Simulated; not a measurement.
The mean radii <r> (bohr) of the occupied orbitals of an atom or ion are listed with their occupations. All-electron calculation, non-relativistic Kohn-Sham, PBE, spin-polarised, spherical densities, point nucleus. Program: a radial shooting solver on a logarithmic mesh with Libxc functionals.

| orbital | occ. | <r> |
|---|---|---|
| 1s up | 1 | 0.01699 |
| 1s down | 1 | 0.01699 |
| 2s up | 1 | 0.07123 |
| 2s down | 1 | 0.07123 |
| 2p up | 3 | 0.06009 |
| 2p down | 3 | 0.06009 |
| 3s up | 1 | 0.1779 |
| 3s down | 1 | 0.1779 |
| 3p up | 3 | 0.1688 |
| 3p down | 3 | 0.1688 |
| 3d up | 5 | 0.1465 |
| 3d down | 5 | 0.1465 |
| 4s up | 1 | 0.3822 |
| 4s down | 1 | 0.3822 |
| 4p up | 3 | 0.3824 |
| 4p down | 3 | 0.3824 |
| 4d up | 5 | 0.3805 |
| 4d down | 5 | 0.3805 |
| 4f up | 7 | 0.3719 |
| 4f down | 7 | 0.3718 |
| 5s up | 1 | 0.8019 |
| 5s down | 1 | 0.8017 |
| 5p up | 3 | 0.8403 |
| 5p down | 3 | 0.8399 |
| 5d up | 5 | 0.9486 |
| 5d down | 5 | 0.9470 |
| 6s up | 1 | 1.742 |
| 6p up | 3 | 1.916 |
| 6p down | 3 | 1.924 |

Name the element and its charge. Open shells, if any, are filled with parallel spins first.

Answer. Z = 89, actinium, charge +4: Ac4+ in [Xe] 4f14 5d10 6s1 6p6. The 1s radius gives Z: for a bare nucleus <r> = 1.5/Z, 0.01685 bohr for Z = 89, and screening makes it slightly larger (0.01699 here). The occupations add up to 85, and the charge is Z minus that.

The run behind this took 0.31 s of wall time on one thread (processor not recorded).
